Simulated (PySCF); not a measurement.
C2H4BN3. Atoms are numbered in the order given.

```xyz
10

N      0.0000     0.0000     2.0609
B      0.0000     0.0000     0.6783
N      0.0000     1.2447    -0.1646
C      0.0000     0.7664    -1.3489
C      0.0000    -0.7664    -1.3489
N      0.0000    -1.2447    -0.1646
H      0.0000    -0.8571     2.6019
H      0.0000     0.8571     2.6019
H      0.0000     1.3803    -2.2647
H      0.0000    -1.3803    -2.2647
```

Coordinates come from a B3LYP-D3(BJ)/def2-SVP optimisation. This is a generated structure with no PubChem entry under its InChIKey; it may be hypothetical. The values are those of a single conformer.

Level of theory: PBE/def2-TZVP (PySCF).

ESP charges are fitted to the potential on shells at 1.4 to 2.0 van der Waals radii. Atomic charges (e):

| atom | Löwdin | ESP fit | IAO | Mulliken | meta-Löwdin |
|---|---|---|---|---|---|
| N1 | (withheld) | -1.09 | -0.50 | -0.37 | -0.39 |
| B2 | (withheld) | 1.08 | 0.38 | 0.16 | 0.25 |
| N3 | 0.21 | -0.68 | -0.38 | -0.22 | -0.32 |
| C4 | -0.17 | 0.18 | 0.00 | -0.03 | 0.01 |
| C5 | -0.17 | 0.18 | 0.00 | -0.03 | 0.01 |
| N6 | 0.21 | -0.68 | -0.38 | -0.22 | -0.32 |
| H7 | 0.19 | 0.43 | 0.29 | 0.25 | 0.26 |
| H8 | 0.19 | 0.43 | 0.29 | 0.25 | 0.26 |
| H9 | (withheld) | 0.07 | 0.15 | 0.11 | 0.12 |
| H10 | (withheld) | 0.07 | 0.15 | 0.11 | 0.12 |

Question: What belongs in the gaps? (Estimate from the structure and the level; the computed values follow.)

Answer: 
- N1, Löwdin: 0.13
- B2, Löwdin: -0.84
- H9, Löwdin: 0.13
- H10, Löwdin: 0.13

Computed Mayer and Wiberg (Löwdin basis) orders of the bonds:
| bond | Mayer | Wiberg |
|---|---|---|
| N1–B2 | 1.45 | 1.88 |
| B2–N3 | 1.10 | 1.33 |
| N3–C4 | 1.90 | 2.19 |
| C4–C5 | 0.92 | 1.14 |
| B2–N6 | 1.10 | 1.33 |
| C5–N6 | 1.90 | 2.19 |
| N1–H7 | 0.90 | 0.88 |
| N1–H8 | 0.90 | 0.88 |
| C4–H9 | 0.93 | 0.87 |
| C5–H10 | 0.93 | 0.87 |
